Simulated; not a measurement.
`[CH3][SnH2][I]` + `C=NC=N` → `C=[N][SnH2][CH3]` + `N=CI`  (formal exchange of groups at the Sn–I bond)

Computed with an electronic-structure code on PBE0-D4/def2-TZVP structures; ΔE is electronic, products minus reactants. CBS: MP2 limit from def2 TZ/QZ plus the TZ coupled-cluster correction, frozen cores. Functionals use def2-TZVPP. Elements past krypton have def2 core potentials. For I, Sn outer-core shells are correlated without core-valence functions, which leaves a few kJ/mol of doubt a bond. One conformer a species, not always the lowest.

| level | ΔE (kJ/mol) | difference from CCSD(T)/CBS |
| --- | --- | --- |
| PBE-D4 | 147.0 | -7.1 |
| r2SCAN-D4 | 154.9 | 0.8 |
| PBE0-D4 | 161.2 | 7.1 |
| PBE | 148.2 | -5.9 |
| r2SCAN | 155.3 | 1.2 |
| MP2/def2-TZVPP | 148.3 | -5.8 |
| CCSD(T)/def2-TZVPP | 147.0 | -7.1 |
| HF/def2-QZVPP | 181.6 | 27.5 |
| SCS-MP2/def2-QZVPP | 150.2 | -3.9 |
| MP2/CBS(def2) | 155.4 | 1.3 |
| CCSD(T)/CBS | 154.1 | 0 |

Largest T1 diagnostic among the species: 0.014.

In def2-TZVPP, CCSD(T) changes the Hartree–Fock value by −35.4 kJ/mol (the triples alone add −4.5 kJ/mol) and MP2 changes it by −34.0 kJ/mol. From PBE to PBE0 (25 % exact exchange), in def2-TZVPP and without D4, ΔE moves by +13.9 kJ/mol.

CCSD(T)/CBS has its own doubt, a few kJ/mol and more with outer-core shells, so smaller differences from it don't rank the levels.

Wall times of runs on species here (5 to 11 atoms): PBE-D4/def2-TZVPP single point (4 runs), 1.3 to 2.6 s each; r2SCAN-D4/def2-TZVPP single point (4 runs), 2.3 to 3.8 s each; PBE0-D4/def2-TZVP relaxation (4 runs), 11 to 22 s each; PBE0-D4/def2-TZVP vibrational analysis (3 runs), 35 to 92 s each. They ran on 2 to 4 threads of Arm Neoverse V1 or Arm Neoverse V2 (where recorded). Some hosts were shared with other jobs. The program was a development build.
